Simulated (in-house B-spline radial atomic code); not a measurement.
Removing one electron from the tennessine ion Ts³⁺

Closed shell [Rn] 5f14 6d10 7s2 (7p1/2)2. Computed with an all-electron radial atomic-structure program (B-spline basis): Koopmans values of Dirac-Hartree-Fock plus a diagonal self-energy, in second order or with its direct term screened (direct RPA, with the hole-particle interaction, or full time-dependent Hartree-Fock), linearised in energy; no-pair Dirac-Coulomb Hamiltonian, finite nucleus. Shifts add to the Koopmans value (the ΔSCF shift is orbital relaxation alone); the final value takes TDHF screening with Breit and QED.

The shells are closed in jj coupling only; the real ground state mixes other jj configurations.

The configuration is carried over from the isoelectronic series.

Command:
```bash
python run_mb.py task.json out
```
Settings (nuclear radius in fm, box in bohr, cutoff in hartree; a minus after a letter marks j = l - 1/2):
```
basis_form          2
Z                   117
core_configuration  [Rn] 5f14 6d10 7s2 7p-2
rms_radius          6.1289
mass_number         294
speed_of_light      137.036
box_radius          13.958
lmax                7
intervals           62
virtual_cutoff      54756.0
```

Time taken, with all properties: 2.5 min on 1 thread of Arm Neoverse V2, on a shared host.

Energies in eV:

```csv
subshell,Koopmans,ΔSCF shift,second order,direct RPA,hole-particle,TDHF,Breit + QED,final
7p1/2,41.89,-0.430,?,?,?,?,?,?
```

Question: What does the self-energy do to 7p1/2?

Answer: It shifts the removal energy by 0.140 eV in second order, 0.506 with direct RPA, 0.453 with the hole-particle term and 0.473 with TDHF screening (quasi-particle weight 0.971); Breit and QED add -0.154 eV. The final value is 42.21 eV.
